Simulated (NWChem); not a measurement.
```
             SMILES        formula       geometry optimised at
-  ----------------  -------------  --------------------------
A     OC(=O)[SiH2]O        CH4O3Si  B3LYP/6-31G* (spherical d)
B  O[SiH](O)[SiH2]F       Si2H5O2F               PBE0/def2-SVP
C               BCl          BH2Cl       PBE0-D3(BJ)/def2-TZVP
D         [Se]=[Sn]  SnSe, singlet               PBE0/def2-SVP
```

Q: Rank by dipole moment, lowest first, as NWChem gives it at r2SCAN0/def2-SVP; def2 core potentials past Kr. Flexible species stand in one conformer each, which need not be the lowest.

A: C (0.52 D), A (1.81 D), D (3.02 D), B (3.37 D)
